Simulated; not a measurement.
Computed with an electronic-structure code on PBE0-D4/def2-TZVP structures; ΔE is electronic, products minus reactants. CCSD(T)/CBS is the MP2 limit (def2-TZVPP, def2-QZVPP) plus CCSD(T) − MP2 in def2-TZVPP, frozen cores. Functionals use def2-TZVPP. One conformer a species, not always the lowest.

`[AlH2][O][SiH2][AlH2]` + `CC(C)CN` → `C[CH]([AlH2])CN` + `CO[SiH2][AlH2]`  (formal exchange of groups at the Al–O bond)

```json
{"level": "ωB97X-V", "ΔE (kJ/mol)": "238.9"}
{"level": "SCS-MP2/def2-QZVPP", "ΔE (kJ/mol)": "251.1"}
```

Question: What does CCSD(T)/CBS give? (Estimate.)

Answer: The calculation gave: +246.1 kJ/mol. The listed levels differ from it by -7.2, 5.0 kJ/mol.

Largest T1 diagnostic among the species: 0.013.

From PBE to PBE0 (25 % exact exchange), in def2-TZVPP and without D4, ΔE moves by +7.9 kJ/mol.

CCSD(T)/CBS has its own doubt, a few kJ/mol and more with outer-core shells, so smaller differences from it don't rank the levels.

Wall times of runs on species here: CCSD(T)/def2-TZVPP single point (4 runs), 6.9 to 16 min each. They ran on 2 to 4 threads of Arm Neoverse V1 or Arm Neoverse V2 (where recorded). Some shared hosts; development build.
